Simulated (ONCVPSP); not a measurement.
# Cm, ONCV: configuration errors across variants

```
Element                 : Cm (Z = 96)
Generator               : ONCVPSP 4.0.1
Type                    : optimised norm-conserving Vanderbilt (ONCV)
Functional              : LDA (Perdew-Wang 92)
Relativity              : scalar-relativistic
Frozen core             : [Xe] 4f14 5d10
Valence charge          : 18
Reference configuration : 5f6 6s2 6p6 6d2 7s2
Partial waves           : 6s+7s: rc 2.45 bohr, ncon 3, nbas 6, qcut 6 1/bohr, 2 projectors; 6p: rc 2.55 bohr, ncon 4, nbas 8, qcut 5.7 1/bohr, 1 projector; 6d: rc 3.10 bohr, ncon 4, nbas 9, qcut 5.2 1/bohr, 2 projectors, debl 0.9 Ha; 5f: rc 1.65 bohr, ncon 4, nbas 9, qcut 10.8 1/bohr, local
Local potential         : the f channel
Core correction         : Teter function fitted to the true core (icmod 2), fcfact 0.65
```

All-electron excitation energies from the reference (eV): (1) 5f7 6s2 6p6 6d1 7s2 -6.254; (2) 5f7 6s2 6p6 6d1 7s1 1.125; (3) 5f7 6s2 6p6 6d1 7s0 14.265.

A true bound ghost makes a file unfit for plane-wave use even where its test errors are small: the radial tests pick states by their node count and pass the ghost by.

Errors AE − PS in meV (a dash: test not solved or not reliable):

```csv
change,(1),(2),(3),bound ghosts,GHOST(+) flags above zero
base,-140,-120,-96,"s, p",d
p: rc 1.72,-124,-105,-81,"s, p",d
p: rc 1.92,-125,-106,-82,"s, p",d
p: rc 2.18,-129,-110,-86,"s, p",d
p: rc 2.62,-142,-122,-98,"s, p",d
p: rc 2.8,-147,-127,-104,"s, p",d
p: rc 3.02,-153,-133,-109,"s, p",d
p: rc 3.28,-153,-133,-109,"s, p",d
p: rc 3.48,-149,-129,-105,"s, p",d
p: rc 3.7,-159,-139,-114,"s, p",d
```

Q: Give the same row for: p: rc 2.36.

A: -134, -115, -91; bound ghosts: s, p; GHOST(+) flags above zero: d.

Run times: 11 timed runs behind this took 5.9 to 7.2 s of wall time each (median 6.2 s), on one thread (processor not recorded).
